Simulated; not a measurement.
Results of a calculation; reference values are marked as such.
Mean orbital radii <r> (bohr) of neutral plutonium, [Rn] 5f6 7s2, at several levels of relativity; Dirac values are averaged over j with weights 2j + 1. Spin-unpolarised spherical Kohn-Sham, PBE, point nucleus unless stated (finite: rms radius 5.8948 fm), a radial shooting solver on a logarithmic mesh with Libxc functionals. A level marked "c x" has the speed of light scaled by that factor and shares open shells by 2j + 1; other Dirac levels either fill j = l - 1/2 first or share by 2j + 1.

| shell | non-rel. | scalar-rel. | Dirac, 2j+1 shares | Dirac, low j first | change of magnitude, last against first (%) |
|---|---|---|---|---|---|
| 3d | 0.1372 | 0.1347 | 0.1347 | 0.1347 | -1.84 |
| 4s | 0.3554 | 0.3091 | 0.3089 | 0.3089 | -13.10 |
| 4p | 0.3545 | 0.3340 | 0.3316 | 0.3316 | -6.45 |
| 4d | 0.3498 | 0.3462 | 0.3464 | 0.3464 | -0.99 |
| 4f | 0.3350 | 0.3404 | 0.3410 | 0.3410 | +1.79 |
| 5s | 0.7304 | 0.6390 | 0.6398 | 0.6399 | -12.39 |
| 5p | 0.7604 | 0.7210 | 0.7171 | 0.7174 | -5.66 |
| 5d | 0.8429 | 0.8433 | 0.8450 | 0.8457 | +0.34 |
| 6s | 1.658 | 1.416 | 1.419 | 1.422 | -14.24 |
| 6p | 1.879 | 1.778 | 1.769 | 1.773 | -5.63 |
| 5f | 1.254 | 1.442 | 1.455 | 1.482 | +18.19 |
| 7s | 4.833 | 4.128 | 4.126 | 4.143 | -14.29 |

Cost: 4 timed runs behind this needed 0.14 to 0.23 s of wall time each, on one thread (processor not recorded).
